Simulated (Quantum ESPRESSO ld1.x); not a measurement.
Species: Pa LXII. Configuration: [Ar] 3d10 4s2. Calculated with ld1.x of Quantum ESPRESSO 7.5: scalar-relativistic Kohn-Sham, LDA (Slater exchange, VWN5 correlation), spin-polarised, spherical densities, point nucleus. Some entries of the table are withheld. Estimate them.

| orbital | occ. | eigenvalue (eV) | <1/r> (bohr^-1) |
|---|---|---|---|
| 1s | 2 | -116729 | 120.6 |
| 2s | 2 | (1) | (2) |
| 2p | 6 | -21231.5 | 23.87 |
| 3s | 2 | -8782.32 | 10.70 |
| 3p | 6 | -7798.90 | 9.417 |
| 3d | 10 | -6975.56 | 8.751 |
| 4s | 2 | -4360.51 | 5.295 |

Answer. 
(1) 2s eigenvalue (eV): -24723.3
(2) 2s <1/r> (bohr^-1): 28.45

The calculation behind this took 0.7 s (wall time) on one thread (processor not recorded).
